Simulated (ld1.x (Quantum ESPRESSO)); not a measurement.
**How hard is this Am (Z = 95) TM semilocal potential?**

| Property | Result |
| --- | --- |
| Element | americium (Am) |
| Generator | ld1.x (Quantum ESPRESSO) 7.5 |
| Type | norm-conserving Troullier–Martins (semilocal form) |
| Functional | PBE |
| Relativity | scalar-relativistic |
| Frozen core | [Xe] 4f14 5d10 |
| Valence charge | 17 |
| Reference configuration | 5f6 6s2 6p6 6d0 7s0 7p0 (charge +3) |
| Partial waves | 6s (bound): rc 1.85 bohr; 6d (bound, empty): rc 3.10 bohr; 5f (bound): rc 1.35 bohr; 6p (bound): rc 2.00 bohr |
| Local potential | the p channel |
| Core correction | none |

The pseudo-atom Hamiltonian at the reference potential is diagonalised in spherical Bessel functions j_l(qr) that vanish at 20 bohr, with q² up to the cutoff. All-electron valence levels (Ry): 6s -5.7146, 7s -1.6857, 6d -1.6870, 5f -2.1719, 6p -3.5802, 7p -1.2104.

**Question.** How do the lowest levels (Ry) of each channel move with the cutoff, and are there ghosts?

**Answer.**

```tsv
cutoff (Ry)	s #1	s #2	s #3	d #1	d #2	f #1	p #1	p #2	Σ f·Δε (mRy)
8	-5.3867	-1.6992	-0.7928	-1.6663	-0.7209	-0.7719	-3.5097	-1.2004	9479.2
15	-5.6247	-1.7248	-0.7988	-1.6869	-0.7304	-0.8727	-3.5373	-1.2104	8232.8
30	-5.6957	-1.7550	-0.8107	-1.6870	-0.7305	-1.1371	-3.5778	-1.2196	6261.0
45	-5.7121	-1.7565	-0.8111	-1.6870	-0.7305	-1.5141	-3.5795	-1.2198	3956.6
60	-5.7138	-1.7576	-0.8116	-1.6870	-0.7305	-1.8112	-3.5801	-1.2200	2166.7
90	-5.7146	-1.7577	-0.8116	-1.6870	-0.7305	-2.1162	-3.5802	-1.2200	334.9
140	-5.7146	-1.7577	-0.8116	-1.6870	-0.7305	-2.1716	-3.5802	-1.2200	2.2
200	-5.7146	-1.7577	-0.8116	-1.6870	-0.7305	-2.1719	-3.5802	-1.2200	0.2
400	-5.7146	-1.7577	-0.8116	-1.6870	-0.7305	-2.1720	-3.5802	-1.2200	0.0
```

Result: no extra level below or beside the all-electron valence levels (s, d, f, p tested); the semilocal form is local in each channel, so this says nothing of the separable form that plane-wave codes build from it; 10 mRy is reached at 140 Ry and 1 mRy at 160 Ry.

2 of 7 tests not solved or not reliable.

Run time: the run behind this took 2.8 s on one thread (processor not recorded).
